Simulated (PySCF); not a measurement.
## Finite-field polarisability of P⁺ (phosphorus, charge +1)

[Ne] 3s2 3p2, high-spin 3P determinant. Computed with PySCF 2.14 in aug-cc-pV(Q+d)Z (7s6p5d3f2g, 89 functions), with the non-relativistic Hamiltonian (point nucleus). Frozen: [Ne]. Energy changes in a uniform field (μhartree):

```json
{"axis": "x", "F (au)": "0.0038", "HF": "-101.758", "MP2": "-98.240", "CCSD": "-97.952", "CCSD(T)": "-97.952"}
{"axis": "x", "F (au)": "0.0076", "HF": "-407.087", "MP2": "-393.035", "CCSD": "-391.877", "CCSD(T)": "-391.877"}
{"axis": "y", "F (au)": "0.0037", "HF": "-100.348", "MP2": "-97.938", "CCSD": "-96.974", "CCSD(T)": "-96.933"}
{"axis": "y", "F (au)": "0.0074", "HF": "-401.545", "MP2": "-391.910", "CCSD": "-388.053", "CCSD(T)": "-387.888"}
```

By symmetry the remaining axis equals y.

(1) Derive α along x at CCSD(T) from the two fields.

(2) And the mean polarisability at each level?

Answers

(1) With ΔE = −αF²/2 − γF⁴/24, α = −(16 ΔE(F) − ΔE(2F))/(6F²) = 13.57 bohr³.

(2) The components xx, yy, zz at CCSD(T) are 13.57, 14.16, 14.16, the third axis being equal by symmetry to one of the two computed. Means: HF 14.47, MP2 14.07, CCSD 13.97, CCSD(T) 13.96 bohr³.
